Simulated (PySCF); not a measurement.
Species: B(OMe2)H3, C2H9BO.
SMILES: `[H]B([H])([H])<-O(C)C`

The closed-shell ground state was solved at several levels (PySCF, density fitting, gas phase, non-relativistic). Geometry: PBE0-D3(BJ)/def2-SVP; no solvent, vibrations or thermal averaging.

| level | basis functions | total energy (Eh) | HOMO (eV) | LUMO (eV) | gap (eV) | dipole (D) |
| --- | --- | --- | --- | --- | --- | --- |
| wB97X-D/def2-SVPD | 155 | -181.4792 | -9.75 | 1.97 | 11.72 | 4.76 |
| KT2/pcSseg-1 | 113 | -184.5688 | -6.46 | -0.16 | 6.30 | 4.83 |
| B3LYP/pcJ-1 | 198 | -181.6824 | -7.60 | 0.60 | 8.20 | 4.96 |

(1) Estimate the row for PBE0/pcSseg-1, a basis of 113 functions; the other rows only guide the guess.

(2) Over all these levels, which gives the widest orbital gap and which the narrowest?

(3) How far do the dipole and the HOMO energy spread over the levels?

## Answers

(1) Total energy -181.4123 Eh, HOMO -7.77 eV, LUMO 0.88 eV, gap 8.65 eV, dipole 4.98 D.

(2) wB97X-D/def2-SVPD (range-separated hybrid) has the widest, 11.72 eV, and KT2/pcSseg-1 (GGA) the narrowest, 6.30 eV. Functional and basis both differ between the two, so the spread mixes both effects.

(3) The dipole runs from 4.76 to 4.98 D (mean 4.88 D) and the HOMO from -9.75 to -6.46 eV.

The pairwise dispersion term of wB97X-D wasn't added to the energies; at a given geometry it leaves orbitals and properties as they are.

Wall times with 13 atoms in the input: PBE0/pcSseg-1 NMR shielding, 28 s; KT2/pcSseg-1 NMR shielding, 28 s; B3LYP/pcJ-1 indirect spin-spin coupling, 40 s; TDDFT wB97X-D/def2-SVPD, 43 s. They ran on one thread of AMD EPYC. This isn't a like-for-like benchmark. The hosts were shared with other jobs.
